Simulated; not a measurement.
Relaxations of different proposals for one formula. [TiF(OH)2]+. Multiplicity 1 throughout.

Level of theory: PBE0/def2-TZVP, restricted as run.

|  | start | first stationary point | final structure | point group | ΔE (kcal/mol) |
|---|---|---|---|---|---|
| A | trigonal planar | minimum | same bonds, pyramidal, angles summing to 342° | Cs | 0.0 |
| B | T-shaped, trans F/O | first-order saddle (Cs; trigonal planar; against the end: sorted bond angles differing by up to 12°) | same bonds, pyramidal, angles summing to 342° | Cs | 0.0 |
| C | pyramidal, angles summing to 284° | minimum | same bonds, pyramidal, angles summing to 342° | Cs | 0.0 |
| D | T-shaped, trans O/O | first-order saddle (Cs; trigonal planar; against the end: sorted bond angles differing by up to 11°) | same bonds, pyramidal, angles summing to 342° | Cs | 0.0 |

A symmetric start tends to keep its symmetry and may stop on a saddle point; such points were followed down their imaginary modes. ΔE is the electronic energy of the final structure above the lowest one found. Bonds are judged by distance (1.2 times the sum of covalent radii, 1.32 for bridging hydrogen, 1.5 where pieces are held stiffly; atoms across a flat four-ring of two O, N, S or halogen bridges, and doubly bridged s-block atoms, are not joined). A few starts can't show that the lowest structure is among them.
